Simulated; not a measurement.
Valence configurations of Sg I (all share [Rn]). Calculated with a radial shooting solver on a logarithmic mesh with Libxc functionals: scalar-relativistic Kohn-Sham, r2SCAN, spin-polarised, spherical densities, finite nucleus; open shells are filled with parallel spins first (spin-orbit coupling, left out, can overturn this in heavy ions); meta-GGA in the generalised Kohn-Sham scheme; Fermi nuclear charge, rms radius 5.97 fm (estimated from 0.836 A^(1/3) + 0.57 fm). Energies are relative to 5f14 6d4 7s2; eigenvalues in eV for spin up.

valence           E (eV)  moment (Bohr magnetons)    e(5f)    e(6d)   e(7p)    e(7s)
5f14 6d4 7s2       0.000                        4  -30.084   -4.674       -   -7.859
5f14 6d5 7s1       0.127                        6  -28.480   -4.110       -   -7.727
5f14 6d4.5 7s1.5   0.310                        5  -29.311   -4.430       -   -7.856
5f14 6d4 7s1 7p1   3.582                        6  -31.859   -6.393  -2.426   -9.515
5f14 6d4 7p2      10.685                        6  -33.736   -7.752  -3.267        -
5f14 6d3 7p3      15.696                        6  -37.039   -9.700  -4.174        -
5f13 6d5 7s2      26.843                        6  -35.924   -5.843       -   -8.288
5f13 6d4 7s2 7p1  32.147                        6  -39.707   -8.404  -2.529  -10.208
5f12 6d5 7s2 7p1  63.776                        8  -45.786   -9.756  -2.554  -10.684
5f12 6d4 7s2 7p2  71.625                        8  -49.596  -12.239  -3.747  -12.463

NIST lists [Rn] 5f14 6d4 7s2 as the ground configuration; this level of theory agrees among the configurations tried. The energies are those of spherical high-spin densities, not of single terms.

Time and hardware: 10 timed runs behind this took 0.34 to 0.38 s of wall time each (median 0.36 s), on one thread (processor not recorded).
